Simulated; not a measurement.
# Energy profile

The step: C₂H₈OSi (C[SiH](C)O) → CH₄OSi ([CH3][SiH][O]) + CH₄; bonds formed: C2–H4; bonds broken: Si1–C2, O3–H4 (atoms numbered as in the saddle structure below).

```
12
angstrom
Si -0.2867 -0.3080 -0.7837
C 1.0610 1.0858 0.0951
O 0.8847 -1.0205 -1.5452
H 1.3143 0.0853 -0.7376
H -1.2336 0.5847 -1.5104
C -1.1402 -1.0414 0.6864
H 0.1910 1.7546 0.1392
H 1.3529 0.8000 1.1037
H 1.8444 1.6873 -0.3736
H -1.7075 -0.2944 1.2469
H -0.4314 -1.5377 1.3515
H -1.8488 -1.7957 0.3277
```

Electronic energies by CCSD(T) at an estimated basis limit (MP2 extrapolated from triple and quadruple zeta, plus CCSD(T) − MP2 in triple zeta), on PBE0-D4/def2-TZVP structures; C₂H₈OSi, singlet; no counterpoise correction. Computed with an electronic-structure code (basis: def2-TZVPP and def2-QZVPP); correlated methods freeze the cores. Extrapolation: Hartree–Fock as exp(−7.88 √X), correlation as X^−2.97.

Task: Give the profile in eV, counted from the start structure. (An estimate is asked for; the value comes from the calculation.)

Result: The calculation gives:
```json
{"point": "start structure", "eV": "0.000"}
{"point": "saddle", "eV": "2.958"}
{"point": "end structure", "eV": "1.764"}
{"point": "separated: CH₄OSi (linked as [CH3][SiH][O]; Si1, O3, H5, C6, H10, H11, H12; singlet) + CH₄ (C2, H4, H7, H8, H9; singlet)", "eV": "1.845"}
```

No T1 diagnostic of these runs exceeds 0.019.

For scale, one of the runs: CCSD(T)/def2-TZVPP, 247 basis functions, launched by `dft run in.yaml --threads 4 --pin off --events-out ev --progress --plain --max-ram 9574MiB`. The run took 110 s on 4 CPU threads of an Arm Neoverse V1 (shared host), with 5.1 GiB of host memory at its peak.
